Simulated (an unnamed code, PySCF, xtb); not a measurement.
Reaction 2 R1 → P1, each structure at its B3LYP-D3(BJ)/def2-TZVP stationary point, reached from a drawn start (curvature not checked).
R1: H2O (SMILES O), charge 0, multiplicity 1.
P1, H4O2 (SMILES O.O) (charge 0, multiplicity 1):
```xyz
6

O     -1.08516    -0.21276     0.57077
H     -1.46440     0.63927     0.81294
H     -1.68745    -0.59116    -0.07937
O      1.44406     0.27920    -0.75260
H      0.63842     0.06739    -0.25425
H      2.15464    -0.18194    -0.29739
```

P less R. No zero-point or thermal terms. One arrangement of each flexible species, with no search for the lowest. No counterpoise correction.

Cores are frozen in the correlated methods.

Codes used: unnamed code (Gaussian basis) for Hartree–Fock, density functionals and correlated methods; PySCF for the D3/D4 terms; xtb for the GFN methods. No computed number here is a measurement.

| level | reaction energy (kcal/mol) |
|---|---|
| GFN1-xTB | -4.79 |
| GFN2-xTB | -4.97 |
| HF/aug-cc-pVTZ | -3.38 |
| BLYP-D4/def2-TZVPPD | -4.92 |
| revPBE/def2-TZVPPD | -3.45 |
| r2SCAN/def2-TZVPPD | -5.17 |
| CAM-B3LYP/def2-TZVPPD | ___ |
| MP2/aug-cc-pVQZ | ___ |
| SCS-MP2/aug-cc-pVQZ | ___ |

Q: Some entries are withheld; supply them.

A: 
- CAM-B3LYP/def2-TZVPPD, reaction energy (kcal/mol): -5.25
- MP2/aug-cc-pVQZ, reaction energy (kcal/mol): -5.09
- SCS-MP2/aug-cc-pVQZ, reaction energy (kcal/mol): -4.63

The unnamed code is a program for electronic structure.
